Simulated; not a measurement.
Reactions of `C[CH2][In]([F])[Cl]`.

Program: an electronic-structure code. Geometries: PBE0-D4/def2-TZVP. ΔE: electronic, gas phase. CBS: MP2 limit from def2 TZ/QZ plus the TZ coupled-cluster correction, frozen cores. This one scheme is used for every species. DFT in def2-TZVPP. Elements past krypton have def2 core potentials. For Hf, In outer-core shells are correlated without core-valence functions, which leaves a few kJ/mol of doubt a bond. Each species was taken in one conformer, which may not be the lowest.

| reaction | r2SCAN-D4 (kJ/mol) | CCSD/CBS(def2) (kJ/mol) | MP2/CBS(def2) (kJ/mol) |
| --- | --- | --- | --- |
| `C[CH2][In]([F])[Cl]` + `[SiH3]N[SiH3]` → `[F][In]([Cl])[N]([SiH3])[SiH3]` + `CC` | -27 | -34 | -37 |
| `C[CH2][In]([F])[Cl]` + `C[N](C)[Hf]([OH])([Cl])[N](C)C` → `CC[O][Hf]([Cl])([N](C)C)[N](C)C` + `[F][InH][Cl]` | 52 | 60 | 71 |
| `C[CH2][In]([F])[Cl]` + `B1CN1` → `CC1BN1` + `[CH3][In]([F])[Cl]` | -20 | -18 | -19 |
| `C[CH2][In]([F])[Cl]` + `C[O][In]([OH])[SH]` → `C[O][In]([SH])[O]C` + `[CH3][In]([F])[Cl]` | 48 | 53 | 59 |

Give the CCSD(T)/CBS values in the same order. (An estimate is asked.)

Computed: -36, 60, -18, 53 kJ/mol.

Largest T1 diagnostic: 0.016, for `C[O][In]([OH])[SH]`.

Wall-clock times of runs on species here: PBE0-D4/def2-TZVP vibrational analysis (9 runs), 14 s to 3.2 min each. They ran on 2 to 4 threads of various AMD EPYC, Arm Neoverse and Intel Xeon processors (where recorded), plus one NVIDIA H100 GPU for 2 of the runs. Some shared hosts and GPUs; development build.
